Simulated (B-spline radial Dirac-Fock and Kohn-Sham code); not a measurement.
**Core and valence levels of Md²⁺**

System: Md²⁺, [Rn] 5f13, inside a Watson sphere of charge -2 and radius 3 Å (a model of the Madelung potential; inside it an electron's potential energy is raised by 9.6 eV); nuclear rms radius 5.8921 fm (A = 258).

Model: relaxed Dirac-Fock hole states (ΔSCF) with Breit and QED corrections and a finite nucleus. Program: a radial finite-basis atomic code. No correlation. Energies are counted from the vacuum level. Subshells whose hole state is unreliable or did not converge are left out.

All terms are in eV, carry their sign (relaxation lowers the binding energy) and add up to the binding energy; ⟨r⟩ is the mean radius of the orbital in the initial state.

```
subshell  −ε (Koopmans)  relaxation    Gaunt  retardation      QED  binding energy  ⟨r⟩ (bohr)
      1s       146676.6     -116.67  -741.19        72.27  -358.96        145532.1       0.012
      2s        28629.0      -70.78   -95.19         7.72   -63.33         28407.4       0.049
   2p1/2        27679.0      -77.39  -158.91        13.74    -8.21         27448.2       0.039
   2p3/2        21514.8      -69.13   -94.96        23.92    -8.98         21365.6       0.050
      3s         7531.4      -41.93   -19.78         1.70   -14.82          7456.6       0.127
   3p1/2         7095.5      -43.81   -32.50         2.22    -2.40          7019.0       0.119
   3p3/2         5628.2      -39.22   -18.88         5.01    -2.54          5572.6       0.139
   3d3/2         4957.0      -43.34   -14.41         1.48     0.92          4901.7       0.120
   3d5/2         4679.2      -41.91   -10.21         1.61     0.26          4628.9       0.126
      4s         2070.2      -21.61    -4.86         0.43    -4.08          2040.0       0.274
   4p1/2         1866.3      -21.91    -8.04         0.52    -0.58          1836.3       0.271
   4p3/2         1461.7      -19.45    -4.20         1.26    -0.64          1438.7       0.309
   4d3/2         1142.0      -19.95    -2.60         0.22     0.27          1119.9       0.303
   4d5/2         1070.2      -19.26    -1.56         0.27     0.10          1049.7       0.314
      5s          497.5       -9.99    -1.19         0.10    -1.10           485.3       0.561
   5p1/2          411.0       -9.64    -1.90         0.11    -0.13           399.5       0.578
   5p3/2          306.5       -8.02    -0.89         0.30    -0.15           297.7       0.657
   5d3/2          178.1       -7.04    -0.39         0.03     0.07           170.7       0.719
   5d5/2          162.1       -6.54    -0.16         0.04     0.03           155.5       0.747
      5f          18.10       -3.71     0.13        -0.03     0.03           14.52       1.080
      6s          78.62       -2.04    -0.22         0.01    -0.22           76.15       1.252
   6p1/2          50.44       -1.70    -0.30         0.01    -0.02           48.43       1.378
   6p3/2          32.97       -0.99    -0.11         0.04    -0.02           31.90       1.652
```

For the deepest level, K (1s), the Breit terms make up -0.460 % of the binding energy, QED -0.247 % and orbital relaxation -0.080 %.

Spin-orbit splittings: 2p 6082.6 eV, 3p 1446.4 eV, 3d 272.7 eV, 4p 397.6 eV, 4d 70.22 eV, 5p 101.8 eV, 5d 15.25 eV.

Values without a named source are computed, but for edge energies of neutral atoms, which are taken from tables.
